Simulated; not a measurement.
Reactions of `[NH2][AlH][AlH2]`.

Calculated with an electronic-structure code (gas phase, PBE0-D4/def2-TZVP geometries, no zero-point term in ΔE). CCSD(T)/CBS adds triple-zeta CCSD(T) − MP2 to the extrapolated MP2 energy (def2 sets, frozen cores). This one scheme is used for every species. Functionals use def2-TZVPP. One conformer a species, not always the lowest. Close contacts that the SMILES don't draw, and that count in the energies: S···Al 2.50 Å in `[AlH2][O]CS[SiH3]`.

| reaction | CCSD/CBS(def2) (eV) | PBE-D4 (eV) |
| --- | --- | --- |
| `[NH2][AlH][AlH2]` + `C[Si](O)(F)F` → `C[Si](F)(F)[O][AlH2]` + `[NH2][AlH2]` | -1.74 | -1.48 |
| `[NH2][AlH][AlH2]` + `NCS` → `NC[S][AlH2]` + `[NH2][AlH2]` | -1.19 | -1.13 |
| `[NH2][AlH][AlH2]` + `NC(O)=S` → `NC(=S)[O][AlH2]` + `[NH2][AlH2]` | -1.14 | -0.92 |
| `[NH2][AlH][AlH2]` + `BO` → `B[O][AlH][NH2]` + `[AlH3]` | -1.41 | -1.14 |
| `[NH2][AlH][AlH2]` + `O[SiH](O)O` → `O[SiH](O)[O][AlH2]` + `[NH2][AlH2]` | -1.71 | -1.45 |
| `[NH2][AlH][AlH2]` + H₂ → `[NH2][AlH2]` + `[AlH3]` | -0.20 | -0.02 |
| `[NH2][AlH][AlH2]` + `OCS[SiH3]` → `[AlH2][O]CS[SiH3]` + `[NH2][AlH2]` | -1.63 | -1.55 |
| `[NH2][AlH][AlH2]` + CH₃NH₂ → `C[NH][AlH][NH2]` + `[AlH3]` | -0.86 | -0.68 |
| `[NH2][AlH][AlH2]` + `C[SiH3]` → `C[SiH2][AlH][AlH2]` + NH₃ | 1.02 | 0.81 |
| `[NH2][AlH][AlH2]` + H₂O → `[NH2][AlH][OH]` + `[AlH3]` | -1.38 | -1.17 |

Q: Give the CCSD(T)/CBS values in the same order. (Best estimate.)

A: Computed: -1.72, -1.21, -1.13, -1.38, -1.69, -0.15, -1.67, -0.85, 1.00, -1.36 eV.

Largest T1 diagnostic: 0.017, for `NC(=S)[O][AlH2]`.

Wall-clock times of runs on species here (2 to 12 atoms): PBE-D4/def2-TZVPP single point (23 runs), 0.1 to 4 s each; PBE0-D4/def2-TZVPP single point (23 runs), 0.05 to 4.9 s each; CCSD(T)/def2-TZVPP single point (23 runs), 0.1 s to 6.9 min each; PBE0-D4/def2-TZVP vibrational analysis (19 runs), 0.15 s to 3.1 min each. They ran on 2 to 4 threads of various AMD EPYC, Arm Neoverse and Intel Xeon processors (where recorded). Some hosts were shared with other jobs. The program was a development build.
